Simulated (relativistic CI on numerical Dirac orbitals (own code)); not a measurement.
Forbidden transitions in Cn9+

Computed by Dirac-Coulomb-Breit CI, separate exchange-only KLI orbitals for each configuration, model QED, unscaled Slater integrals (own radial code, finite nucleus).

CI space (outside the closed core [Xe] 4f14 5d10 5f14 6s2): 6p6 6d3, 6p6 6d2 7s, 6p6 6d2 6f, 6p6 6d2 7p, 6p6 6d 7s 7p, 6p5 6d4, 6p6 6d 6f 7s, 6p6 6d2 6g, 6p6 6d2 7d, 6p6 6d2 8s, 6p6 6d 7s2, 6p6 6f 7s2, 6p6 7s2 7p, 6p6 6g 7s2, 6p6 7s2 7d, 6p6 6d 6f2, 6p6 6f2 7s, 6p6 6f3, 6p6 6f2 7p, 6p6 6f2 6g, 6p6 6f2 7d, 6p6 6d 7p2, 6p6 7s 7p2, 6p6 6f 7p2, 6p6 7p3, 6p6 6g 7p2, 6p6 7p2 7d, 6p6 6d 5g 7s, 6p6 5g 7s2, 6p6 5g 6f 7s, 6p6 5g 7s 7p, 6p6 5g 6g 7s, 6p6 5g 7s 7d, 6p6 6d 5g2, 6p6 5g2 7s, 6p6 5g2 6f, 6p6 5g2 7p, 6p6 5g2 6g, 6p6 5g2 7d. Double excitations out of closed p, d and f shells are left out; levels of such configurations are missing from the list, as are those of other unlisted configurations, and high levels can miss mixing partners. These lack a partner that the ground configuration has and come out too high: 6p6 6d2 8s.

| λ vac (nm) | Lower | Upper | Type | A (s⁻¹) | gf | Branching (%) |
| --- | --- | --- | --- | --- | --- | --- |
| 131.42 | 6p6 6d3 4F_5/2 [2] | 6p6 6d3 2D_3/2 [16] | M1 | 2.73e+02 | 2.83e-07 | 20.2 |
| 143.86 | 6p6 6d3 4P_3/2 [3] | 6p6 6d3 2D_3/2 [16] | M1 | 1.44e+02 | 1.79e-07 | 10.6 |
| 150.58 | 6p6 6d3 4F_7/2 [8] | 6p6 6d3 2D_5/2 [19] | M1 | 3.84e+02 | 7.82e-07 | 13.4 |
| 163.77 | 6p6 6d3 4F_3/2 [1] | 6p6 6d3 4P_5/2 [7] | M1 | 7.64e+01 | 1.84e-07 | 36.4 |
| 171.38 | 6p6 6d3 4P_3/2 [10] | 6p6 6d3 2D_5/2 [19] | M1 | 7.96e+02 | 2.10e-06 | 27.9 |
| 190.03 | 6p6 6d3 4F_7/2 [4] | 6p6 6d3 2F_7/2 [15] | M1 | 1.67e+02 | 7.22e-07 | 32.8 |
| 197.92 | 6p6 6d3 2G_9/2 [6] | 6p6 6d3 2F_7/2 [15] | M1 | 1.87e+02 | 8.77e-07 | 36.7 |
| 198.28 | 6p6 6d3 2D_5/2 [13] | 6p6 6d3 2D_5/2 [19] | M1 | 5.38e+02 | 1.90e-06 | 18.9 |
| 202.28 | 6p6 6d3 4P_3/2 [10] | 6p6 6d3 2D_3/2 [18] | M1 | 5.56e+02 | 1.36e-06 | 29.8 |
| 203.44 | 6p6 6d3 4F_7/2 [4] | 6p6 6d3 2D_5/2 [14] | M1 | 3.04e+02 | 1.13e-06 | 50.0 |
| 205.53 | 6p6 6d3 4P_3/2 [3] | 6p6 6d3 2D_5/2 [13] | M1 | 5.63e+02 | 2.14e-06 | 65.6 |
| 206.94 | 6p6 6d3 2P_1/2 [11] | 6p6 6d3 2D_3/2 [18] | M1 | 3.54e+02 | 9.09e-07 | 19.0 |
| 211.33 | 6p6 6d3 4F_5/2 [2] | 6p6 6d3 4P_3/2 [10] | M1 | 5.29e+02 | 1.42e-06 | 28.3 |
| 216.17 | 6p6 6d3 2D_5/2 [14] | 6p6 6d3 2D_5/2 [19] | M1 | 5.15e+02 | 2.16e-06 | 18.0 |
| 227.95 | 6p6 6d3 4P_5/2 [7] | 6p6 6d3 2D_3/2 [16] | M1 | 5.70e+02 | 1.78e-06 | 42.1 |
| 233.69 | 6p6 6d3 2F_7/2 [15] | 6p6 6d3 2D_5/2 [19] | M1 | 2.60e+02 | 1.28e-06 | 9.1 |
| 235.03 | 6p6 6d3 2G_9/2 [6] | 6p6 6d3 2H_11/2 [12] | M1 | 3.58e+02 | 3.56e-06 | 97.4 |
| 236.91 | 6p6 6d3 4F_7/2 [8] | 6p6 6d3 2G_9/2 [17] | M1 | 1.02e+03 | 8.60e-06 | 56.2 |
| 240.83 | 6p6 6d3 2D_5/2 [13] | 6p6 6d3 2D_3/2 [18] | M1 | 6.42e+02 | 2.23e-06 | 34.4 |
| 245.46 | 6p6 6d3 4P_3/2 [3] | 6p6 6d3 4P_3/2 [10] | M1 | 1.10e+03 | 3.99e-06 | 59.2 |
| 254.73 | 6p6 6d3 4F_5/2 [2] | 6p6 6d3 4F_7/2 [8] | M1 | 1.14e+03 | 8.90e-06 | 81.8 |
| 264.75 | 6p6 6d3 4F_9/2 [9] | 6p6 6d3 2G_9/2 [17] | M1 | 7.20e+02 | 7.57e-06 | 39.6 |
| 269.65 | 6p6 6d3 4P_1/2 [5] | 6p6 6d3 2P_1/2 [11] | M1 | 9.98e+02 | 2.17e-06 | 92.2 |
| 278.00 | 6p6 6d3 4P_1/2 [5] | 6p6 6d3 4P_3/2 [10] | M1 | 1.85e+02 | 8.57e-07 | 9.9 |
| 282.32 | 6p6 6d3 4F_3/2 [1] | 6p6 6d3 4P_3/2 [3] | M1 | 5.49e+02 | 2.62e-06 | 99.2 |
| 299.04 | 6p6 6d3 4F_7/2 [4] | 6p6 6d3 4F_9/2 [9] | M1 | 3.20e+02 | 4.28e-06 | 40.0 |
| 319.05 | 6p6 6d3 2G_9/2 [6] | 6p6 6d3 4F_9/2 [9] | M1 | 4.77e+02 | 7.28e-06 | 59.7 |
| 344.79 | 6p6 6d3 4F_7/2 [4] | 6p6 6d3 4F_7/2 [8] | M1 | 2.54e+02 | 3.62e-06 | 18.1 |
| 346.71 | 6p6 6d3 4F_3/2 [1] | 6p6 6d3 4F_5/2 [2] | M1 | 6.53e+02 | 7.06e-06 | 100.0 |
| 367.80 | 6p6 6d3 4P_5/2 [7] | 6p6 6d3 2D_5/2 [14] | M1 | 2.02e+02 | 2.46e-06 | 33.3 |

Terms are leading LS components. Brackets give the number of a level in order of energy, since labels repeat. The list gives strong lines, with weight on those to low levels, among the lowest 200 of 2290 levels, so that lines to higher ones, which can be the strongest, are missing. Levels whose partners in the same complex of configurations lie outside the list can be far off, and so can their lines. Rates are taken at the computed energies, electric ones in the length gauge.

At this charge energies of transitions that change n are usually good to better than 1 %, and those within a shell (Δn = 0) to a few per cent. Terms inside the open d or f shell come out 10 to 20 % too wide with unscaled integrals. Levels and lines within the n = 5 or 6 shells can be off by up to 10 % or somewhat more, and those that change n by about 2 %, since core polarisation is missing.

LS names give the leading component of a level, which can be under half, so a name can repeat, a term be missing and a line seem to break the LS rules.

Cost: the calculation behind this took 4.6 s of wall time on one thread of Intel Xeon 6975P-C (Granite Rapids). The host was shared with other jobs, which can slow a run.
